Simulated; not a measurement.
Ionisation ladder of tantalum, from Ta to Ta9+. Each ion is in the ground configuration listed by NIST, and IE = E(next ion) - E(this ion). All-electron calculation, scalar-relativistic Kohn-Sham, PBE, spin-polarised, spherical densities, point nucleus; open shells are filled with parallel spins first (spin-orbit coupling, left out, can overturn this in heavy ions). Program: a radial shooting solver on a logarithmic mesh with Libxc functionals.

| species | configuration | IE, Delta-SCF (eV) | -e(HOMO) (eV) | HOMO | IE, NIST (eV) | kind | error (eV) |
|---|---|---|---|---|---|---|---|
| Ta | [Xe] 4f14 5d3 6s2 | 7.376 | 4.205 | 5d up | 7.550 | exp. | -0.173 |
| Ta+ | [Xe] 4f14 5d3 6s1 | 15.691 | 11.339 | 5d up | 16.2 | semi-emp. | -0.509 |
| Ta2+ | [Xe] 4f14 5d3 | 24.415 | 19.180 | 5d up | 23 | theory | +1.315 |
| Ta3+ | [Xe] 4f14 5d2 | 35.637 | 29.856 | 5d up | 35 | theory | +0.637 |
| Ta4+ | [Xe] 4f14 5d1 | 47.788 | 41.587 | 5d up | 48.27 | semi-emp. | -0.484 |
| Ta5+ | [Xe] 4f14 | 95.043 | 82.322 | 4f | 94.01 | semi-emp. | +1.033 |
| Ta6+ | [Xe] 4f13 | 123.04 | 108.00 | 4f down | 119 | theory | +4.0 |
| Ta7+ | [Kr] 4d10 4f13 5s2 5p5 | 140.61 | 128.17 | 4f down | 139 | theory | +1.6 |
| Ta8+ | [Kr] 4d10 4f13 5s2 5p4 | 158.42 | 148.96 | 4f down | 159 | theory | -0.6 |
| Ta9+ | [Kr] 4d10 4f13 5s2 5p3 | 181.51 | 170.32 | 4f down | 180 | theory | +1.5 |

Reference values: NIST Atomic Spectra Database (exp. = measured, semi-emp. = semi-empirical, theory = theoretical value adopted there). Errors are taken from the NIST values before rounding. The ionisation energy per charge of the ion left behind rises most, in proportion, at Ta5+ ([Xe] 4f14), from 9.558 to 15.841 eV. Against the entries that are not theoretical the mean signed error is -1.3 % and the largest -3.1 %. Open shells are spherical and high-spin; term and fine-structure splittings are not resolved. Spin-orbit splitting is averaged out at the scalar-relativistic level.

Timing: 11 timed runs behind this took 0.35 to 5.7 s of wall time each (median 0.38 s), on one thread (processor not recorded).
